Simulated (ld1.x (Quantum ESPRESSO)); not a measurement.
**An all-electron radial function and its pseudo partner (Cf)**

Columns: radius, all-electron u(r) and pseudo u(r) of the 6d shell (level -1.83 eV) of californium in the configuration [Xe] 4f14 5d10 5f9 6s2 6p6 6d1 7s2 7p0; PBEsol, scalar-relativistic, TM semilocal scheme, ld1.x (Quantum ESPRESSO) 7.5.

```tsv
r (bohr)	all-electron	pseudo
0.188	-0.1100	-0.0020
0.375	0.0027	-0.0152
0.562	0.2393	-0.0481
0.750	0.1890	-0.1046
0.938	0.0017	-0.1823
1.125	-0.1925	-0.2729
1.312	-0.3480	-0.3662
1.500	-0.4582	-0.4515
1.688	-0.5287	-0.5196
1.875	-0.5686	-0.5659
2.062	-0.5867	-0.5907
2.250	-0.5895	-0.5972
2.438	-0.5821	-0.5900
2.625	-0.5681	-0.5742
2.812	-0.5500	-0.5535
3.000	-0.5291	-0.5307
3.188	-0.5068	-0.5073
3.375	-0.4838	-0.4839
3.562	-0.4604	-0.4604
3.750	-0.4369	-0.4369
3.938	-0.4137	-0.4137
4.125	-0.3910	-0.3910
4.312	-0.3687	-0.3687
4.500	-0.3471	-0.3471
4.688	-0.3261	-0.3261
4.875	-0.3060	-0.3060
```

(1) How many radial nodes do the two functions have?

(2) At about which radius was the pseudo-wave matched?

(3) Is the pseudo-wave norm-conserving?

Answers

(1) The all-electron 6d function has n − l − 1 = 3 (the table is too coarse to show those close to the nucleus); the pseudo-wave has 0, since the states of the same l below it are removed with the core.

(2) 3.75 bohr. The columns agree to 0.0005 from 3.19 bohr on; several derivatives are matched, so the curves merge somewhat inside the radius.

(3) Yes: the TM semilocal scheme keeps the norm inside the radius equal to the all-electron one, which fixes the energy derivative of the logarithmic derivative at the level.

Cost: the calculation behind this needed 2.1 s (wall time) on one thread (processor not recorded).
